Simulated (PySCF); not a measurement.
**W(CNtBu)(CO)5: 2 charge schemes on one density**

W(CNtBu)(CO)5, C10H9NO5W (singlet state).
Cartesian coordinates in Å at the PBE0-D3(BJ)/def2-SVP level; atoms count from 1:
```xyz
26
C10H9NO5W angstrom
W     -0.0103   -0.0108   -2.6404
C     -0.0185    0.0002   -0.5131
N     -0.0196    0.0052    0.6577
C     -0.0082    0.0103    2.0870
C      1.4479    0.1037    2.5490
C     -0.8093    1.2241    2.5641
C     -0.6506   -1.2919    2.5711
H      1.9154    1.0276    2.1794
H      1.4871    0.1071    3.6480
H      2.0295   -0.7536    2.1807
H     -0.8167    1.2537    3.6632
H     -1.8484    1.1693    2.2088
H     -0.3620    2.1569    2.1919
H     -0.0894   -2.1631    2.2037
H     -1.6881   -1.3698    2.2153
H     -0.6550   -1.3163    3.6702
C      0.0056   -0.0222   -4.6898
O      0.0176   -0.0288   -5.8366
C      2.0548   -0.0087   -2.6091
O      3.1995   -0.0120   -2.5880
C     -2.0764   -0.0160   -2.6387
O     -3.2212   -0.0177   -2.6323
C     -0.0133    2.0554   -2.6380
O     -0.0136    3.2005   -2.6338
C     -0.0028   -2.0763   -2.6114
O      0.0044   -3.2209   -2.5888
```

Density: PBE0/pcSseg-1 (def2-TZVP on W) (PySCF); schemes: Mulliken and ESP-fitted. Geometry: PBE0-D3(BJ)/def2-SVP; no solvent, vibrations or thermal averaging. Atoms past krypton carry effective core potentials; spin–orbit coupling is left out.

Question: Atoms with like bonding are taken together and averaged. For which atoms does the sign change between the 2 schemes (beyond +0.03 e in one, beyond −0.03 e in another)?

Answer: C4. Atomic charges aren't observables, and each scheme defines them in its own way.

Question: At which atom do the 2 schemes differ most?

Answer: At W1: from -1.912 (ESP-fitted) to -0.390 e (Mulliken), 1.522 e apart.

Question: What partial charge does each atom carry?

Answer: In e; atoms taken as equivalent share a row and are averaged (×n: the atom named and its like, n in all):

| atom | environment | Mulliken | ESP-fitted |
| --- | --- | --- | --- |
| W1 | tungsten bonded to 6 C | -0.390 | -1.912 |
| C2 | carbon bonded to N and W | +0.249 | +0.363 |
| N3 | nitrogen bonded to 2 C | -0.358 | -0.278 |
| C4 | carbon bonded to 3 C and N | -0.389 | +0.668 |
| C5/C6/C7 | carbon bonded to C and 3 H | -0.154 | -0.593 |
| H8 (×9) | hydrogen on C5 | +0.129 | +0.164 |
| C17 | carbon bonded to O and W | +0.271 | +0.541 |
| O18 | oxygen bonded to C | -0.237 | -0.286 |
| C19/C21/C23/C25 | carbon bonded to O and W | +0.267 | +0.590 |
| O20/O22/O24/O26 | oxygen bonded to C | -0.230 | -0.289 |

Mean size of the charges over all atoms: ESP-fitted 0.416 e, Mulliken 0.212 e. Each set sums to the total charge, 0, to within 0.001 e. The Mulliken scheme counts on each atom the diagonal of the density matrix times the overlap matrix over that atom's basis functions. The ESP scheme fits charges at the nuclei, held to the total charge, to the electrostatic potential on points at 1.4 to 2.0 times the van der Waals radii.

Question: Sum the charges by element, for elements with more than one atom.

Answer: 
```csv
element,atoms,Mulliken,ESP-fitted
C,10,+0.739,+2.154
H,9,+1.165,+1.478
O,5,-1.156,-1.442
```

Question: How many electrons does the ESP-fitted scheme count on C23?

Answer: Its own charge is +0.589 e, so Z − q = 5.411.

Time and hardware: the PBE0/pcSseg-1 W:def2-TZVP NMR shielding run behind this (26 atoms in its input) took 1.9 min on 2 threads of Intel Xeon 6975P-C, with a peak memory of 2.9 GiB. The host was shared with other jobs.
